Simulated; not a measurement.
Reactions of GeH7NOSi, SMILES `O[SiH2][NH][GeH3]`.

Gas-phase electronic energies from the program, PBE0-D4/def2-TZVP geometries. CCSD(T)/CBS is the MP2 limit (def2-TZVPP, def2-QZVPP) plus CCSD(T) − MP2 in def2-TZVPP, frozen cores. This one scheme is used for every species. Double bonds are as drawn, so ΔE can hold a change between cis and trans. def2 core potentials past Kr. For Ga, Ge, Sn outer-core shells are correlated without core-valence functions, which leaves a few kJ/mol of doubt a bond. Scalar relativity is left out up to krypton. Each species was taken in one conformer, which may not be the lowest.

**Question.** Order these by ΔE at CCSD(T)/CBS, lowest first. (Best estimate.)
A. `O[SiH2][NH][GeH3]` + `[CH3][SnH]([SiH3])[Cl]` → `[SiH3][SiH2][NH][GeH3]` + `[CH3][SnH]([OH])[Cl]`
B. `O[SiH2][NH][GeH3]` → `N[SiH2][GeH2][OH]`
C. `O[SiH2][NH][GeH3]` + `OC1=C[SiH]1Cl` → `O[SiH2][NH][GeH2][OH]` + `Cl[SiH]1C=C1`
D. `O[SiH2][NH][GeH3]` + `N#CN` → `N#CN[SiH2]O` + `[NH2][GeH3]`
E. `O[SiH2][NH][GeH3]` + `C=[CH][GaH][GeH3]` → `C=C[SiH2][NH][GeH3]` + `[OH][GaH][GeH3]`
F. `O[SiH2][NH][GeH3]` + `O/C([SiH3])=C/S` → `O[SiH2]/C(O)=C/S` + `[SiH3][NH][GeH3]`
G. `O[SiH2][NH][GeH3]` + H–F → `F[SiH2][NH][GeH3]` + H₂O
H. `O[SiH2][NH][GeH3]` → `[NH2][GeH2][SiH2]O`

**Answer.** C (-1.04 eV), G (-0.50 eV), F (-0.01 eV), D (+0.07 eV), E (+0.36 eV), H (+0.70 eV), B (+0.92 eV), A (+1.16 eV).

Largest T1 diagnostic: 0.014, for `[OH][GaH][GeH3]`.

Wall-clock times of runs on species here (2 to 14 atoms): CCSD(T)/def2-QZVPP single point (3 runs), 0.75 to 25 s each on 2 to 4 threads; PBE0-D4/def2-TZVP vibrational analysis (17 runs), 0.8 s to 3.2 min each on 2 to 4 threads, plus one NVIDIA H100 GPU for one of the runs. They ran on various AMD EPYC, Arm Neoverse and Intel Xeon processors (where recorded). Some hosts and some GPUs were shared, so the times are rough. The program was a development build.
